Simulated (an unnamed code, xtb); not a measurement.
**Ranking isomers of C2H8ClGeN**

4 gas-phase structures of C2H8ClGeN, from a drawn sample of its isomers (lower ones may exist). Each was relaxed with GFN2-xTB; where two conformers were screened, the lower at r2SCAN-D4/def2-SVP is listed:

A. `CC[NH][GeH2][Cl]`, a singlet
B. `C[NH][Ge@H]([CH3])[Cl]`, a singlet
C. `C[CH2][Ge@H]([NH2])[Cl]`, a singlet
D. `C[N](C)[GeH2][Cl]`, a singlet

Make a reasoned guess at their ranking by r2SCAN-D4/def2-SVP single-point energy.

Calculated order at r2SCAN-D4/def2-SVP: C (0.000), B (0.088), A (0.377), D (0.668) eV.

Energies above the lowest of each column, in eV; the last columns are at B3LYP/def2-SVP geometries (a dash: not run or not comparable):

```
structure  GFN2-xTB  HF/STO-3G  r2SCAN-D4/def2-SVP  B3LYP/def2-SVP  CCSD(T)/def2-SVP + ΔMP2/def2-TZVPP
        C     0.159      0.201               0.000           0.000                               0.000
        B     0.225      0.000               0.088           0.223                               0.309
        A     0.000      0.285               0.377           0.461                               0.661
        D     0.108      0.485               0.668           0.768                                   –
```

CCSD(T)/def2-SVP + ΔMP2/def2-TZVPP puts C lowest of those it was run on; GFN2-xTB picks A, HF/STO-3G picks B. Flexible structures stand in one conformer each, not always the lowest. Frequencies (GFN2-xTB) were run for A, B, C alone. The ΔMP2 step shifts differences by up to 0.200 eV, which makes them less sure. ΔMP2 is the change of the MP2 energy from the smaller to the larger basis.

Over these structures GFN2-xTB departs from r2SCAN-D4/def2-SVP by 0.308 eV on average once a common shift is removed. The r2SCAN-D4/def2-SVP energy: about 0.56 s on a shared host (unnamed code).

Hardware for the timed runs behind this: 4 threads of AMD EPYC 9R45 (Zen 5). The machines were shared, and the unnamed code was a development build.
